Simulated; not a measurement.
The numbers below are computed, except where a source is named.
The curium ion Cm+ inside a hard spherical wall (all orbitals vanish at R), configuration held at [Rn] 5f7 7s2 and not refilled when levels cross. Code: a radial shooting solver on a logarithmic mesh with Libxc functionals. Model: scalar-relativistic Kohn-Sham, PBEsol, spin-unpolarised, spherical densities, finite nucleus; Fermi nuclear charge, rms radius 5.8153 fm. Eigenvalues in eV, with the zero of energy where the potential of the charges vanishes at infinity; a dash marks a level that is unbound or too diffuse for the functional's potential to be trusted. A positive occupied level is held by the wall or, in an anion where self-interaction has pushed it up, behind a barrier. The pressure on the wall is -dE/dV.

| R (bohr) | E (hartree) | kinetic (hartree) | e(6s) | e(6p) | e(5f) | e(7s) | e(6d, empty) | e(7p, empty) | pressure (GPa) |
|---|---|---|---|---|---|---|---|---|---|
| free | -31191.6610 | 37319.369 | -63.824 | -33.744 | -14.637 | -10.548 | -8.749 | -5.848 | 0 |
| 20 | -31191.6610 | 37319.369 | -63.824 | -33.744 | -14.637 | -10.548 | -8.749 | -5.848 | < 0.0001 |
| 15 | -31191.6610 | 37319.369 | -63.824 | -33.744 | -14.637 | -10.548 | -8.749 | -5.847 | < 0.0001 |
| 12 | -31191.6610 | 37319.369 | -63.823 | -33.743 | -14.636 | -10.548 | -8.748 | -5.839 | 0.000245 |
| 7 | -31191.6474 | 37319.495 | -63.426 | -33.359 | -14.243 | -10.134 | -8.382 | -4.665 | 0.854 |
| 5 | -31191.4836 | 37320.457 | -61.516 | -31.571 | -12.327 | -6.967 | -6.249 | 1.509 | 21.4 |
| 2.5 | -31183.0063 | 37356.819 | -34.939 | -2.062 | 17.340 | 77.693 | 38.078 | 114.97 | 6530 |
| 1.5 | -31097.2837 | 37653.966 | 125.71 | 202.70 | 144.55 | 545.77 | 300.30 | 646.10 | 286000 |

Time and hardware: 8 timed runs behind this took 0.16 to 0.21 s of wall time each (median 0.2 s), on one thread (processor not recorded).
